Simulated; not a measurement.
Ionisation ladder of rhenium, from Re to Re21+. Each ion is in the ground configuration listed by NIST, and IE = E(next ion) - E(this ion). Method: scalar-relativistic Kohn-Sham, PBEsol, spin-polarised, spherical densities, finite nucleus; open shells are filled with parallel spins first (spin-orbit coupling, left out, can overturn this in heavy ions); Fermi nuclear charge, rms radius 5.3698 fm; computed with a radial shooting solver on a logarithmic mesh with Libxc functionals.

\begin{tabular}{lrrrrrrrr}
species & configuration & IE, Delta-SCF (eV) & -e(HOMO) (eV) & HOMO & <r> HOMO (bohr) & IE, NIST (eV) & kind & error (eV) \\ \hline
Re & [Xe] 4f14 5d5 6s2 & 7.613 & 4.837 & 6s down & 3.25 & 7.834 & exp. & -0.220 \\
Re+ & [Xe] 4f14 5d5 6s1 & 17.251 & 13.632 & 6s up & 2.79 & 16.6 & semi-emp. & +0.651 \\
Re2+ & [Xe] 4f14 5d5 & 28.421 & 22.704 & 5d up & 1.77 & 27 & theory & +1.421 \\
Re3+ & [Xe] 4f14 5d4 & 40.578 & 34.336 & 5d up & 1.67 & 39 & theory & +1.478 \\
Re4+ & [Xe] 4f14 5d3 & 53.658 & 46.990 & 5d up & 1.59 & 52 & theory & +1.758 \\
Re5+ & [Xe] 4f14 5d2 & 67.496 & 60.480 & 5d up & 1.53 & 67 & theory & +0.496 \\
Re6+ & [Xe] 4f14 5d1 & 81.954 & 74.656 & 5d up & 1.47 & 82.71 & semi-emp. & -0.756 \\
Re7+ & [Xe] 4f14 & 147.72 & 138.43 & 4f & 0.572 & 144.4 & semi-emp. & +3.3 \\
Re8+ & [Kr] 4d10 4f14 5s2 5p5 & 166.42 & 157.13 & 5p down & 1.12 & 165 & theory & +1.4 \\
Re9+ & [Kr] 4d10 4f14 5s2 5p4 & 185.29 & 175.94 & 5p down & 1.10 & 187 & theory & -1.7 \\
Re10+ & [Kr] 4d10 4f14 5s2 5p3 & 209.29 & 199.43 & 5p up & 1.09 & 208 & theory & +1.3 \\
Re11+ & [Kr] 4d10 4f14 5s2 5p2 & 245.32 & 219.44 & 5p up & 1.07 & 236 & theory & +9.3 \\
Re12+ & [Kr] 4d10 4f13 5s2 5p2 & 233.62 & 244.02 & 5p up & 1.05 & 268 & theory & -34.4 \\
Re13+ & [Kr] 4d10 4f14 5s2 & 295.54 & 278.25 & 4f & 0.548 & 291 & theory & +4.5 \\
Re14+ & [Kr] 4d10 4f13 5s2 & 331.08 & 313.10 & 4f down & 0.535 & 330 & theory & +1.1 \\
Re15+ & [Kr] 4d10 4f12 5s2 & 367.98 & 349.33 & 4f down & 0.524 & 377 & theory & -9.0 \\
Re16+ & [Kr] 4d10 4f11 5s2 & 401.27 & 386.89 & 4f down & 0.513 & 403 & theory & -1.7 \\
Re17+ & [Kr] 4d10 4f12 & 425.78 & 406.43 & 4f down & 0.515 & 429 & theory & -3.2 \\
Re18+ & [Kr] 4d10 4f11 & 465.36 & 445.40 & 4f down & 0.505 & 476 & theory & -10.6 \\
Re19+ & [Kr] 4d10 4f10 & 506.16 & 485.61 & 4f down & 0.496 & 520 & theory & -13.8 \\
Re20+ & [Kr] 4d10 4f9 & 548.13 & 527.01 & 4f down & 0.487 & 570 & theory & -21.9 \\
Re21+ & [Kr] 4d10 4f8 & 591.21 & 569.55 & 4f down & 0.478 & 620 & theory & -28.8 \\
\end{tabular}

Reference values: NIST Atomic Spectra Database (exp. = measured, semi-emp. = semi-empirical, theory = theoretical value adopted there). Errors are taken from the NIST values before rounding. The ionisation energy per charge of the ion left behind rises most, in proportion, at Re7+ ([Xe] 4f14), from 11.708 to 18.465 eV. Against the entries that are not theoretical the mean signed error is +0.6 % and the largest +3.9 %. Open shells are spherical and high-spin; term and fine-structure splittings are not resolved. Spin-orbit splitting is averaged out at the scalar-relativistic level. Where the value falls from one ion to the next, the NIST configurations are not the lowest of this model.

Timing: 23 timed runs behind this took 0.24 to 3.9 s of wall time each (median 0.31 s), on one thread (processor not recorded).
